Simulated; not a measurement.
Reactions of C2H8O2Si (`CC(O)O[SiH3]`).

Isolated molecules relaxed with PBE0-D4/def2-TZVP; ΔE leaves out vibrations. CCSD(T)/CBS adds triple-zeta CCSD(T) − MP2 to the extrapolated MP2 energy (def2 sets, frozen cores). This one scheme is used for every species, atoms too. Functionals use def2-TZVPP. Open shells (•) are unrestricted, without spin–orbit coupling. Spin–orbit coupling would lower the free atoms: a little for C, O, Si. Bonds to Se are less sure, by a few kJ/mol each and by 10 to 20 or more in all where they break to atoms, as the def2 sets lack core-valence functions. Scalar relativity is left out up to krypton. One conformer a species, not always the lowest.

| reaction | ωB97X-V (kJ/mol) | CCSD(T)/CBS(def2) (kJ/mol) |
| --- | --- | --- |
| `CC(O)O[SiH3]` → `C[Si](C)(O)O` | -283 | -299 |
| `CC(O)O[SiH3]` → `CO[SiH](C)O` | -186 | -195 |
| `CC(O)O[SiH3]` + `CBS` → `CBS[SiH3]` + `CC(O)O` | 27 | 26 |
| `CC(O)O[SiH3]` + H₂O → `CC(O)O` + `O[SiH3]` | -9 | -5 |
| `CC(O)O[SiH3]` + `N[SiH2]N` → `CN[SiH2]N` + `OCO[SiH3]` | 63 | 67 |
| `CC(O)O[SiH3]` + `[NH2][AlH][OH]` → `[OH][AlH][NH][SiH3]` + `CC(O)O` | 24 | 24 |
| `CC(O)O[SiH3]` + H₂Se → `CC(O)[SeH]` + `O[SiH3]` | 10 | 0 |
| `CC(O)O[SiH3]` + `CO[SiH2]S` → `CO[SiH2]S[SiH3]` + `CC(O)O` | 9 | 7 |
| `CC(O)O[SiH3]` → `COC[SiH2]O` | 26 | 25 |
| `CC(O)O[SiH3]` → 2 C• + 8 H• + 2 O• + Si• | 4819 | 4815 |

Largest T1 diagnostic: 0.013, for `CBS[SiH3]`.

Wall-clock times of runs on species here: PBE0-D4/def2-TZVP vibrational analysis (15 runs), 0.8 s to 3.7 min each. They ran on 2 to 4 threads of various AMD EPYC, Arm Neoverse and Intel Xeon processors (where recorded), plus one NVIDIA H100 GPU for one of the runs. Some shared hosts and GPUs; development build.
